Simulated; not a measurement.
Consider the formal exchange of groups at a Zn–Si bond: `PB1C[SiH]1[ZnH]` + `FC[SiH3]` → `FC[SiH2][ZnH]` + `PB1C[SiH2]1`.

Program: an electronic-structure code. Geometries: PBE0-D4/def2-TZVP. ΔE: electronic, gas phase. CCSD(T)/CBS is the MP2 limit (def2-TZVPP, def2-QZVPP) plus CCSD(T) − MP2 in def2-TZVPP, frozen cores. Functionals use def2-TZVPP. Scalar relativity is left out up to krypton. Each species was taken in one conformer, which may not be the lowest.

```json
{"level": "BHLYP-D4", "ΔE (kJ/mol)": "22.5"}
{"level": "PBE", "ΔE (kJ/mol)": "22.0"}
{"level": "revPBE", "ΔE (kJ/mol)": "22.4"}
{"level": "r2SCAN0", "ΔE (kJ/mol)": "23.9"}
{"level": "RPA@PBE/def2-TZVPP", "ΔE (kJ/mol)": "24.3"}
{"level": "MP2/def2-QZVPP", "ΔE (kJ/mol)": "28.4"}
{"level": "SCS-MP2/def2-QZVPP", "ΔE (kJ/mol)": "26.7"}
{"level": "CCSD/CBS(def2)", "ΔE (kJ/mol)": "23.1"}
```

Problem. What does CCSD(T)/CBS give? (An estimate is asked.)

Solution. The calculation gave: +24.7 kJ/mol. The listed levels differ from it by -2.2, -2.7, -2.3, -0.8, -0.4, 3.7, 2.0, -1.6 kJ/mol.

Largest T1 diagnostic among the species: 0.017.

Leaving LDA and LC-ωPBE aside and taking each functional with its dispersion term where it has one, the values, not all of them listed here, spread over 5.0 kJ/mol, from ωB97M-V to PBE-QIDH.

CCSD(T)/CBS has its own doubt, a few kJ/mol, so smaller differences from it don't rank the levels.

Wall times of runs on species here (8 to 11 atoms): LC-wPBE/def2-TZVPP single point (4 runs), 2 to 6.5 s each; PBE0-D4/def2-TZVP vibrational analysis (4 runs), 55 s to 4.9 min each. They ran on 2 to 4 threads of various Arm Neoverse processors. The hosts were shared, so the times are rough. The program was a development build.
